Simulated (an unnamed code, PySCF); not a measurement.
Input for PySCF:
```python
from pyscf import gto, scf, dft

mol = gto.Mole()
mol.atom = '''
    Cl    1.84580219    0.10502188    0.36542902
    C     0.62756750   -0.33863555   -0.77902184
    C    -0.61363959    0.33010290   -0.79364259
    Cl   -1.85199473   -0.10122815    0.33379943
    H     0.79134647   -1.31157673   -1.21145625
    H    -0.76964071    1.29827915   -1.23944078
'''
mol.basis = 'sto-3g'
mol.spin = 2
mol.verbose = 3
mol.build()

mf = dft.UKS(mol)
mf.xc = 'pbe'
mf.grids.atom_grid = (99, 590)
mf.grids.prune = None
mf.kernel()
```

Task: Give the equivalent unnamed-code input.

Result: One answer among several that fit: 
Unnamed-code input:
```yaml
crystal:
  periodic: [false, false, false]
  atoms:
    - {symbol: Cl, position_ang: [1.84580219, 0.10502188, 0.36542902]}
    - {symbol: C, position_ang: [0.62756750, -0.33863555, -0.77902184]}
    - {symbol: C, position_ang: [-0.61363959, 0.33010290, -0.79364259]}
    - {symbol: Cl, position_ang: [-1.85199473, -0.10122815, 0.33379943]}
    - {symbol: H, position_ang: [0.79134647, -1.31157673, -1.21145625]}
    - {symbol: H, position_ang: [-0.76964071, 1.29827915, -1.23944078]}
basis:
  gaussian:
    orbitals: STO-3G
hamiltonian:
  xc: pbe
magnetization: {spin_polarized: true, initial_magnetization: 2}
accuracy: high
```

Both were run: PySCF gave -986.199468 Eh and the unnamed code -986.199468 Eh, 0.000 mEh apart.
